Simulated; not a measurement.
Fr7+, configuration [Hg] (the NIST ground configuration).

Calculated with a radial shooting solver on a logarithmic mesh with Libxc functionals: scalar-relativistic Kohn-Sham, LDA (Slater exchange, VWN5 correlation), spin-polarised, spherical densities, finite nucleus; Fermi nuclear charge, rms radius 5.6951 fm.

Energy parts (eV):
| part | energy |
|---|---|
| total | -659200.10 |
| kinetic | 758079.60 |
| electron-nucleus | -1648803.54 |
| Hartree | 242752.49 |
| exchange-correlation | -11228.64 |

Orbitals (lengths in bohr, moments of r in powers of bohr; <r^-3> diverges for s and p1/2; r(90%) holds 90 % of the orbital's charge):
1s: occ. 2; eigenvalue (eV) -101317.1; r(90%) 0.0273
2s: occ. 2; eigenvalue (eV) -18607.20; r(90%) 0.0970
2p: occ. 6; eigenvalue (eV) -15756.73; <r^-3> 37560; r(90%) 0.0935
3s: occ. 2; eigenvalue (eV) -4652.893; r(90%) 0.236
3p: occ. 6; eigenvalue (eV) -3849.136; <r^-3> 8912; r(90%) 0.245
3d: occ. 10; eigenvalue (eV) -3088.022; <r^-3> 1039; r(90%) 0.230
4s: occ. 2; eigenvalue (eV) -1188.068; r(90%) 0.502
4p: occ. 6; eigenvalue (eV) -924.7455; <r^-3> 2272; r(90%) 0.543
4d: occ. 10; eigenvalue (eV) -638.7167; <r^-3> 238.0; r(90%) 0.581
4f: occ. 14; eigenvalue (eV) -328.0077; <r^-3> 51.20; r(90%) 0.621
5s: occ. 2; eigenvalue (eV) -304.1568; r(90%) 1.06
5p: occ. 6; eigenvalue (eV) -225.6889; <r^-3> 493.7; r(90%) 1.20
5d: occ. 10; eigenvalue (eV) -138.8018; <r^-3> 40.03; r(90%) 1.48
6s: occ. 2; eigenvalue (eV) -103.1355; r(90%) 2.24

The highest occupied level is 6s at -103.14 eV. For comparison, the ionisation energy in NIST's Atomic Spectra Database is 106 eV (theoretical). In exact Kohn-Sham theory the highest level is minus the ionisation energy, but local and semilocal functionals leave it too shallow, through self-interaction and a potential that decays too fast; potentials with the right tail come closer.

Beside tabulated values, note that scalar-relativistic runs lack spin-orbit coupling.

Cost: the run behind this took 0.29 s of wall time on one thread (processor not recorded).
